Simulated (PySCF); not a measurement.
This PySCF input asks for the NMR shieldings of `F[C@@H]1[C@@H]2[C@H]1[C@H]2[Si](F)(F)Br`, C4H4BrF3Si; the geometry comes from GFN2-xTB.

```python
import basis_set_exchange as bse
import numpy as np
from pyscf import gto, dft
from pyscf.prop import nmr

atoms = """
F    -3.054906   -0.411581   -0.645351
C    -1.783639    0.001627   -0.889379
C    -0.673312   -0.846487   -0.368686
C    -0.972097    0.457821    0.275215
C     0.362116    0.244444   -0.386029
Si    1.876666    0.056982    0.685791
F     3.018777   -0.788005   -0.030200
F     1.571653   -0.804082    1.988129
Br    2.757588    1.935631    1.329134
H    -1.737361    0.491616   -1.858800
H    -0.642897   -1.861661   -0.039481
H    -1.246560    0.770131    1.258864
H     0.519584    0.754052   -1.336935
"""
names = dict.fromkeys(["F", "C", "Si", "Br", "H"], "pcSseg-1")
basis = {el: gto.basis.parse(bse.get_basis(n, elements=[el], fmt="nwchem")) for el, n in names.items()}
mol = gto.M(atom=atoms, basis=basis, charge=0, verbose=0)
mf = dft.RKS(mol, xc="PBE0")
mf.grids.level = 2
mf.grids.alignment = dft.numint.BLKSIZE   # the property module wants whole blocks of grid points
mf.conv_tol = 1e-9
mf.kernel()

calc = nmr.RKS(mf)   # GIAO
C = mf.mo_coeff
Co = C[:, mf.mo_occ > 0]
resp = mf.gen_response(singlet=True, hermi=2)
def vind(x):   # induced exchange potential for any number of trial vectors
    d = np.einsum("pi,xij,qj->xpq", C, 2 * x.reshape(-1, C.shape[1], Co.shape[1]), Co, optimize=True)
    return np.einsum("xpq,pi,qj->xij", resp(d - d.transpose(0, 2, 1)), C, Co, optimize=True).ravel()
mo1, _ = nmr.rhf.solve_mo1(calc, with_cphf=vind)
sigma = calc.kernel(mo1)
for i, s in enumerate(sigma):   # ppm
    w = np.linalg.eigvalsh((s + s.T) / 2)
    print("%2d %-2s iso %8.1f  s11 %8.1f  s22 %8.1f  s33 %8.1f" % (i, mol.atom_pure_symbol(i), w.mean(), *w))
```

Task: Give the expected output.

Result: 
```
 0 F  iso    366.2  s11    334.5  s22    345.2  s33    419.0
 1 C  iso    103.0  s11     64.4  s22     67.9  s33    176.8
 2 C  iso    180.5  s11    134.5  s22    196.8  s33    210.1
 3 C  iso    182.0  s11    135.7  s22    199.8  s33    210.7
 4 C  iso    172.3  s11    148.8  s22    159.0  s33    209.2
 5 Si iso    363.3  s11    336.0  s22    345.8  s33    408.1
 6 F  iso    293.7  s11    238.1  s22    282.0  s33    360.9
 7 F  iso    303.2  s11    246.8  s22    306.0  s33    356.8
 8 Br iso   2528.6  s11   2286.2  s22   2356.9  s33   2942.7
 9 H  iso     28.2  s11     21.7  s22     29.4  s33     33.5
10 H  iso     29.3  s11     23.0  s22     27.6  s33     37.3
11 H  iso     29.5  s11     23.0  s22     28.4  s33     37.1
12 H  iso     32.3  s11     24.2  s22     31.1  s33     41.5
```

These numbers come from an equivalent density-fitted implementation of the same equations, which agrees with the script to about 0.01 ppm for H and up to a few tenths of a ppm for heavy atoms, so last digits may differ.

Relativistic effects, spin–orbit coupling among them, are left out; they matter for Br and for the light atoms bonded to it.

Size and cost of the density-fitted run: 204 basis functions, 84 s wall time on 1 thread of an Arm Neoverse N1, shared host; peak memory 1 GiB.
